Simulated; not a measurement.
Values are calculated unless marked as measured or tabulated.
Ionisation of neutral rutherfordium, [Rn] 5f14 6d2 7s2, to [Rn] 5f14 6d1 7s2 as the strength of local exchange is varied. Code: a radial shooting solver on a logarithmic mesh with Libxc functionals. Model: Dirac Kohn-Sham, Slater X-alpha exchange (alpha = 2/3 is LDA exchange), no correlation, spin-unpolarised, spherical densities, point nucleus; open shells fill j = l - 1/2 first.

alpha  E(Rf) (hartree)  exchange (hartree)  IE (eV)  -e of the level emptied (eV)  <r> of it (bohr)
0.588      -38680.8099           -507.4404    4.463                 1.132 (6d3/2)             2.934
0.667      -38749.0509           -576.7039    5.133                 1.622 (6d3/2)             2.788
0.731      -38804.4290           -633.0037    5.710                 2.065 (6d3/2)             2.689
1.034      -39067.7531           -901.8201    8.811                 4.627 (6d3/2)             2.355
1.041      -39073.8587           -908.0746    8.889                 4.694 (6d3/2)             2.349

NIST Atomic Spectra Database: 6.02 +/- 0.04 eV (theoretical). The Delta-SCF value meets it near alpha = 0.76. Spin polarisation and multiplet splitting are left out, so open shells lie too high by an amount that depends on their filling.

Beside tabulated values, note that spin-unpolarised runs miss the spin-polarisation part of the exchange energy of open shells.

Time and hardware: 10 timed runs behind this took 0.23 to 0.28 s of wall time each (median 0.26 s), on one thread (processor not recorded).
